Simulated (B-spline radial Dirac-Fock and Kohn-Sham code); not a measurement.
Core and valence levels of Md⁵⁹⁺

System: mendelevium as Md⁵⁹⁺ in the configuration 1s2 2s2 2p6 3s2 3p6 3d10 4s2 4p6 4d6; nuclear rms radius 5.8921 fm (A = 258).

Input file task.json (cfg lists n, l and occupation; rrms is the nuclear radius in fm):

```json
{"items": [{
  "Z": 101,
  "q": 59,
  "cfg": [[1, 0, 2], [2, 0, 2], [2, 1, 6], [3, 0, 2], [3, 1, 6], [3, 2, 10], [4, 0, 2], [4, 1, 6], [4, 2, 6]],
  "A": 258,
  "rrms": 5.8921,
  "do": ["binding"]
}]}
```

Launch: `python xray_run.py task.json out`

Level of theory: multi-electron Dirac-Fock with separately optimised hole states, Breit and Lamb-shift corrections added in first order; a radial atomic solver. Correlation energy is missing from these numbers. Energies are counted from the vacuum level.

All terms are in eV, carry their sign (relaxation lowers the binding energy) and add up to the binding energy; ⟨r⟩ is the mean radius of the orbital in the initial state.

```csv
subshell,−ε (Koopmans),relaxation,Gaunt,retardation,self-energy,vacuum polarisation,binding energy,⟨r⟩ (bohr)
1s,149998.5,-76.35,-744.73,73.11,-505.23,146.20,148891.5,0.012
2s,31940.9,-31.58,-97.85,8.14,-88.61,25.19,31756.2,0.049
2p1/2,30993.9,-37.91,-161.07,13.96,-12.48,4.22,30800.6,0.039
2p3/2,24825.4,-30.06,-97.23,24.21,-8.34,-0.69,24713.3,0.050
3s,10748.8,-8.82,-22.04,2.01,-21.30,6.13,10704.8,0.126
3p1/2,10323.3,-10.10,-34.85,2.51,-3.63,1.15,10278.4,0.118
3p3/2,8818.2,-7.70,-21.02,5.40,-2.45,-0.22,8792.2,0.137
3d3/2,8176.6,-10.26,-15.61,1.52,1.15,-0.25,8153.1,0.118
3d5/2,7890.1,-9.33,-11.34,1.67,0.45,-0.23,7871.3,0.123
4s,4927.1,-1.47,-7.29,0.79,-6.89,1.99,4914.3,0.257
4p1/2,4726.2,-1.65,-11.10,0.90,-1.16,0.39,4713.6,0.252
4p3/2,4232.8,-1.24,-6.70,1.89,-0.81,-0.07,4225.8,0.281
4d,3887.0,-1.36,-4.00,0.68,0.21,-0.08,3882.4,0.276
```

For the deepest level, K (1s), the Breit terms make up -0.451 % of the binding energy, QED -0.241 % and orbital relaxation -0.051 %.

Spin-orbit splittings: 2p 6087.3 eV, 3p 1486.2 eV, 3d 281.8 eV, 4p 487.8 eV.

Going to the tabulated ground configuration of the next ion removes an electron from N4,5 (4d), computed at 3882.4 eV. NIST lists 3845 ± 7 eV as the ionisation energy of this species (theoretical), -37.39 eV from the computed value. Where a p, d or f shell is open in either ion the computed value averages over both j values and all terms, while the table refers to the lowest levels; that difference holds spin-orbit splitting (largest in heavy or highly charged ions), term energies where several electrons share open shells, and correlation, and it can reach 10 % or more.
